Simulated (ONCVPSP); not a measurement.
## terbium (Tb): ONCV pseudisation with revPBE, scalar-relativistic reference atom.

- Element: Tb (Z = 65)
- Generator: ONCVPSP 4.0.1
- Type: optimised norm-conserving Vanderbilt (ONCV)
- Functional: revPBE
- Relativity: scalar-relativistic
- Frozen core: [Xe]
- Valence charge: 11
- Reference configuration: 4f9 6s1 6p1
- Partial waves: 6s: rc 3.05 bohr, ncon 3, nbas 7, qcut 2.3 1/bohr, 2 projectors, debl 3.4 Ha; 6p: rc 4.00 bohr, ncon 4, nbas 7, qcut 1.7 1/bohr, 1 projector; d scattering state at 0.08 Ha: rc 3.95 bohr, ncon 3, nbas 7, qcut 2.9 1/bohr, 2 projectors, debl 3.9 Ha; 4f: rc 0.90 bohr, ncon 3, nbas 8, qcut 21.6 1/bohr, 2 projectors, debl 0.8 Ha
- Local potential: polynomial inside 0.75 bohr (lpopt 5, dvloc0 3 Ha)
- Core correction: Teter function fitted to the true core (icmod 2), fcfact 0.35

All-electron outer shells of the reference configuration (revPBE, scalar-relativistic, ld1.x):

```json
{"shell": "5p", "level (eV)": "-26.26", "outermost node (bohr)": "0.69", "outermost maximum (bohr)": "1.35"}
{"shell": "6s", "level (eV)": "-4.41", "outermost node (bohr)": "1.60", "outermost maximum (bohr)": "3.49"}
{"shell": "4f", "level (eV)": "-4.39", "outermost node (bohr)": "–", "outermost maximum (bohr)": "0.56"}
{"shell": "6p", "level (eV)": "-1.78", "outermost node (bohr)": "1.94", "outermost maximum (bohr)": "4.77"}
```

Question: Is a potential produced?

Answer: No. ONCVPSP 4.0.1 stopped with "sratom123: lschfb convergence ERROR n,l,iter= 4 3 4": the all-electron bound-state solver failed for one shell.

The ONCVPSP run behind this lasted 0.05 s of wall time on one thread (processor not recorded).
